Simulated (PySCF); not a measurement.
How the electrostatic solvation energy scales with the dielectric constant

System: H4BCl2N (SMILES ClBCl.N), singlet, at a GFN2-xTB geometry. Level: HF/6-31G* in PySCF. Sums are taken with unrounded values, so a last digit can differ.

IEF-PCM at a fixed geometry gives E(solvent) - E(gas) = -17.28 kcal/mol in dimethylsulfoxide (ε = 46.826). Other solvents: acetonitrile (ε = 35.688), n-hexane (ε = 1.8819).

Question: Estimate the other solvents by scaling with f(ε) = (ε - 1)/(2ε + 1) (Onsager, for a dipole).

Answer: f = 0.4842 for dimethylsulfoxide; each estimate is -17.28 × f(ε)/0.4842.
| solvent | f(ε) | estimate (kcal/mol) | IEF-PCM run (kcal/mol) |
|---|---|---|---|
| acetonitrile | 0.4793 | -17.10 | -17.10 |
| n-hexane | 0.1851 | -6.61 | -6.59 |
The scaling leaves out higher multipoles, the cavity's shape and the solute's polarisation. Cavity and dispersion terms are in neither column.
